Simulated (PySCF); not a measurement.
Identify the unknown among the candidates.

All candidates are C8H14OS.

* NMR, other nuclei: isotropic shieldings of nuclei other than C and H, by class: 266 (1 O), 156 (1 S) ppm [GIAO PBE0/pcSseg-1]
* 13C NMR: chemical shifts (computed TMS as zero) by class: 54.4 (1 C), 46.1 (1 C), 27.9 (1 C), 26.0 (1 C), 26.0 (1 C), 23.7 (1 C), 21.8 (1 C), 16.0 (1 C) ppm [GIAO PBE0/pcSseg-1]
* 1H NMR: chemical shifts (computed TMS as zero) by class: 2.32 (3 H), 2.25 (1 H), 1.94 (1 H), 1.74 (1 H), 1.62 (1 H), 1.57 (1 H), 1.55 (1 H), 1.47 (1 H), 1.45 (1 H), 0.99 (1 H), 0.91 (1 H), 0.48 (1 H) ppm [GIAO PBE0/pcSseg-1]
* Dipole: 4.23 D [PBE0/pcSseg-1]
* Rotational structure: rotational constants A, B, C: 2.399, 0.686, 0.593 GHz [GFN2-xTB]

The electronic properties come from PySCF, for the isolated species, density fitting. Levels stand in brackets. One conformer (not necessarily the lowest) at the GFN2-xTB geometry, without solvent, vibrations or thermal averaging. NMR values are class means; diastereotopic atoms form classes of their own.

Task: Which candidate is it?
A. `C[S@@](=O)[C@H]1[C@@H]2CCCC[C@@H]21`
B. `CC(C)[C@@H]1CCC=C[S@@]1=O`
C. `C[S@@](=O)[C@H]1CCC2(CC2)C1`

Result: A. It is `C[S@@](=O)[C@H]1[C@@H]2CCCC[C@@H]21`. Numbering: `[CH3:1][S@@:2](=[O:3])[C@H:4]1[C@@H:5]2[CH2:6][CH2:7][CH2:8][CH2:9][C@H:10]12`. 8 carbons fall into 8 classes; from least to most shielded: ring sp3 carbon bound to sulfur [C4] (54.4 ppm), S-methyl carbon [C1] (46.1 ppm), ring CH2 carbon [C9] (27.9 ppm), ring CH2 carbon [C6] (26.0 ppm), ring CH2 carbon [C8] (26.0 ppm), ring CH2 carbon [C7] (23.7 ppm), sp3 carbon at a ring junction [C10] (21.8 ppm), sp3 carbon at a ring junction [C5] (16.0 ppm). Hydrogen classes from least to most shielded: 3 H on an S-methyl carbon, C1 (2.32 ppm, a mean of values up to 0.8 ppm apart in this geometry), 1 H on a ring CH2 carbon, C9 (2.25 ppm), 1 H on a ring CH2 carbon, C6 (1.94 ppm), 1 H on a ring CH2 carbon, C6 (1.74 ppm), 1 H on a ring CH2 carbon, C9 (1.62 ppm), 1 H on a ring CH2 carbon, C7 (1.57 ppm), 1 H on an sp3 carbon bound to sulfur, C4 (1.55 ppm), 1 H on a ring CH2 carbon, C8 (1.47 ppm), 1 H on an sp3 carbon at a ring junction, C10 (1.45 ppm), 1 H on a ring CH2 carbon, C8 (0.99 ppm), 1 H on a ring CH2 carbon, C7 (0.91 ppm), 1 H on an sp3 carbon at a ring junction, C5 (0.48 ppm). The other shieldings belong to: 266 ppm, sulfinyl oxygen [O3]; 156 ppm, sulfinyl sulfur [S2]. The optimised geometry has point group C1 and is an asymmetric top.

The others, at the same levels:
- `C[S@@](=O)[C@H]1CCC2(CC2)C1` fails: its computed 13C shifts are 76.4 (1 C), 45.2 (1 C), 39.1 (1 C), 38.0 (1 C), 31.4 (1 C), 19.6 (1 C), 18.8 (1 C), 18.2 (1 C) ppm, 1H shifts are 2.88 (1 H), 2.55 (1 H), 2.33 (3 H), 2.15 (1 H), 2.09 (1 H), 1.96 (1 H), 1.47 (1 H), 1.34 (1 H), 0.74 (1 H), 0.59 (1 H), 0.51 (1 H), 0.41 (1 H) ppm and rotational constant A is 2.274 GHz (against 2.399 GHz).
- `CC(C)[C@@H]1CCC=C[S@@]1=O` fails: its computed 13C shifts are 143.2 (1 C), 142.8 (1 C), 67.4 (1 C), 36.7 (1 C), 33.7 (1 C), 25.2 (1 C), 19.6 (1 C), 18.0 (1 C) ppm, 1H shifts are 6.82 (1 H), 6.61 (1 H), 3.18 (1 H), 2.53 (1 H), 2.30 (1 H), 1.98 (1 H), 1.72 (1 H), 1.35 (1 H), 1.33 (3 H), 1.22 (3 H) ppm and rotational constant A is 1.812 GHz (against 2.399 GHz).

Time and hardware: 3 timed runs behind this (PBE0/pcSseg-1 NMR shielding; inputs of 24 atoms) took 64 to 86 s of wall time each, on one thread (processor not recorded).
